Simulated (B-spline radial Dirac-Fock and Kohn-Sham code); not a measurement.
EELS cross sections of the Cf N6 (4f5/2) edge

System: the Cf atom, configuration [Rn] 5f10 7s2. Calculated with a radial B-spline solver, using the first Born approximation with generalised oscillator strengths from a Dirac-Hartree-Slater potential (longitudinal and transverse terms; continuum final states only, so no white lines or fine structure). The edge is taken at 538.0 eV (tabulated value).

Edge shape dσ/dE in barn per eV:

```
E − edge (eV)  60 kV, 20 mrad  120 kV, 50 mrad  200 kV, 20 mrad
            1            4.15             4.29             2.96
            3            3.64             4.02             2.65
            6            3.39             4.20             2.57
           10            3.37             4.78             2.68
           15            3.46             5.47             2.86
           20            3.52             5.87             2.97
           30            3.80             6.34             3.21
           40            4.79             7.31             3.91
           50            7.04             9.50             5.51
           65            13.9             16.2             10.4
           80            24.5             26.9             18.1
          100            40.6             43.6             30.1
          125            54.8             59.2             41.1
          150            59.5             65.3             45.2
          200            55.3             63.1             43.2
          250            46.8             55.8             37.7
          300            38.9             48.3             32.1
```

For the first setting the maximum lies 150 eV above the edge, a delayed edge: the centrifugal barrier keeps slow electrons of high angular momentum away from the core. The intensity 300 eV above the edge is 65 % of the maximum.
